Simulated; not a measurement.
Match the barriers

Saddle point of CH₆O₂SSi, singlet (CH₄OSSi ([O][C]([SiH3])[SH]) + H₂O → CH₄OSSi ([OH][C]([SiH2])[SH]) + H₂O; bonds formed: H1–O7, O5–H6; bonds broken: H1–Si2, H6–O7), PBE0-D4/def2-TZVP structure:

```json
{"atom": "H1", "x (Å)": "1.5098", "y (Å)": "-0.0864", "z (Å)": "0.8637"}
{"atom": "Si2", "x (Å)": "0.7990", "y (Å)": "1.1362", "z (Å)": "-0.4707"}
{"atom": "C3", "x (Å)": "-0.8576", "y (Å)": "0.1407", "z (Å)": "-0.2188"}
{"atom": "S4", "x (Å)": "-2.3656", "y (Å)": "0.8604", "z (Å)": "-0.6697"}
{"atom": "O5", "x (Å)": "-0.8598", "y (Å)": "-0.9914", "z (Å)": "0.3171"}
{"atom": "H6", "x (Å)": "0.2892", "y (Å)": "-1.2145", "z (Å)": "0.8320"}
{"atom": "O7", "x (Å)": "1.3373", "y (Å)": "-1.1121", "z (Å)": "1.2914"}
{"atom": "H8", "x (Å)": "1.0842", "y (Å)": "0.5797", "z (Å)": "-1.8417"}
{"atom": "H9", "x (Å)": "0.2706", "y (Å)": "2.5072", "z (Å)": "-0.7672"}
{"atom": "H10", "x (Å)": "-3.1676", "y (Å)": "-0.1153", "z (Å)": "-0.1897"}
{"atom": "H11", "x (Å)": "1.9608", "y (Å)": "-1.7047", "z (Å)": "0.8535"}
```

Program: an electronic-structure code. Basis: def2-TZVPP, with def2-QZVPP for the basis limit. Cores are frozen in the correlated methods. Extrapolation: Hartree–Fock as exp(−7.88 √X), correlation as X^−2.97. Four methods, as single points on the PBE0-D4 structures, gave these electronic barriers from the start structure: 1.389, 1.598, 1.941, 2.602 eV.

(1) The methods were, in alphabetical order, HF, MP2, PBE-D4, r2SCAN-D4. Which gave which? (Judge from chemistry; the calculation decides.)

No T1 diagnostic of these runs exceeds 0.021. The restricted Hartree–Fock reference is unstable towards an unrestricted one at one or more of these structures.

Results:

(1) By the calculation: PBE-D4 1.389; r2SCAN-D4 1.598; MP2 1.941; HF 2.602 eV. For comparison, CCSD(T) at an estimated basis limit (MP2 extrapolated from triple and quadruple zeta, plus CCSD(T) − MP2 in triple zeta) gives 1.957 eV.

Labels in which every atom is bracketed show which atoms are joined, not bond orders.

For scale, one of the runs: CCSD(T)/def2-TZVPP, 261 basis functions, launched by `dft run in.yaml --threads 8 --pin off --events-out ev --progress --plain --max-ram 19148MiB`. Hardware: 8 CPU threads of an AMD EPYC 9R45, shared host. Wall time 26 s; peak host memory 6.2 GiB.
